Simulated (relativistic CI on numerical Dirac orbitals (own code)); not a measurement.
# Am LXXXV: sensitivity of the levels to the model

Base calculation: Dirac-Coulomb-Breit CI, separate exchange-only KLI orbitals for each configuration, model QED, unscaled Slater integrals.

CI space (outside the closed core [Ne]): 3s, 3p, 3d, 4s, 4p, 4d, 4f, 5s, 5p, 5d, 5f, 5g, 6s, 6p, 6d. Levels of other configurations are missing.

Variants: (1) configuration mixing switched off. Shifts of the energy above 3s ²S1/2, in eV, for the lowest level and the first level of each name with at least 55 % of one term (blank where a level changes its place among those of its configuration and J or its character, or is not in the variant):

```tsv
Level	Base	Δ(1)
3s ²S1/2	0.0	0.0
3p ²P°1/2	241.8	+0.1
3p ²P°3/2	1510.4	-0.1
3d ²D3/2	1764.7	-0.1
3d ²D5/2	2030.8	-0.1
4s ²S1/2	6077.5	-0.2
4p ²P°1/2	6176.1	-0.2
4p ²P°3/2	6695.3	-0.1
4d ²D3/2	6791.5	-0.2
4d ²D5/2	6906.5	-0.1
4f ²F°5/2	6953.7	-0.1
4f ²F°7/2	7004.6	-0.1
5s ²S1/2	8759.2	-0.2
5p ²P°1/2	8808.1	-0.2
5p ²P°3/2	9068.4	-0.1
5d ²D3/2	9115.4	-0.2
5d ²D5/2	9174.6	-0.1
5f ²F°5/2	9198.2	-0.1
5f ²F°7/2	9224.4	-0.1
5g ²G7/2	9227.5	-0.1
5g ²G9/2	9243.0	-0.1
6s ²S1/2	10170.0	-0.2
```

At this charge energies of transitions that change n are usually good to better than 1 %, and those within a shell (Δn = 0) to a few per cent.

Ionisation energy from one configuration of each of the two ions, the ground ones as tabulated or assumed: base 13190.2 eV. The NIST ASD value (theoretical) is 13190 ± 200 eV.

Cost: of two timed runs behind this, the shorter took 0.4 s of wall time and the longer 0.43 s, on one thread (processor not recorded).
